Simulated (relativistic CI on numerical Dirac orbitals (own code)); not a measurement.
Radial Dirac CI calculation of Sb II.

Command:

```sh
python run_levels.py task.json out
```

Input:

```
atom Sb  Z=51  charge=1  electrons=50
nucleus A=121  rms_radius_fm=4.6802
hamiltonian dirac-coulomb  breit=on  qed=on  c_scale=1
orbitals kli  potential=per-configuration
slater_scale 1
correlation none
mixing on
grid step=0.0125 r_max=100.6
scf mixing=0.4 start=green max_iterations=150 tolerance=1e-06 node_fill=0.05
configurations
  [Kr] 4d10 5s2 5p2
end
```

Output:

```
SCF 1: [Kr] 4d10 5s2 5p2
 iter      energy (Ha)   residual   last orbital (Ha)
    1     -6473.086728   1.36e+00     -0.74583
    2     -6479.489274   4.90e-01     -0.57761
    3     -6480.147491   1.58e-01     -0.55102
    4     -6480.215079   2.61e-02     -0.56660
    5     -6480.215049   9.41e-03     -0.56336
    6     -6480.214503   4.26e-03     -0.56222
    7     -6480.214927   5.57e-04     -0.56367
    8     -6480.214893   1.41e-04     -0.56359
    9     -6480.214886   4.97e-06     -0.56355
   10     -6480.214885   2.85e-07     -0.56355
orbital energies (Ha): 4s -5.9011  4p1/2 -4.3934  4p3/2 -4.0831  4d3/2 -1.7005  4d5/2 -1.6556  5s -0.8817  5p1/2 -0.5891  5p3/2 -0.5635
configuration averages (Ha): Dirac-Coulomb, Breit, QED
  5p2                          -6480.214885    4.733082    3.157045
levels: no., configuration, term, J, E (cm-1), weight
   1 5p2                    3P   0                0.0  0.97
   2 5p2                    3P   1             2790.0  1.00
   3 5p2                    3P   2             5743.6  0.91
   4 5p2                    1D   2            14891.3  0.91
   5 5p2                    1S   0            29054.0  0.97
lowest total energy -6472.367466 Ha
end: converged
```

Against the reference input this run has: SCF tolerance 1e-06. The reference run ends at -6472.367466 Ha with Breit and QED terms. The change (SCF tolerance 1e-06) leaves the energy and the levels as they were.

With so few configurations and no correlation, terms lie too far apart (by 10 to 50 % or more near neutrality), their order can be wrong, and levels of other configurations are missing.
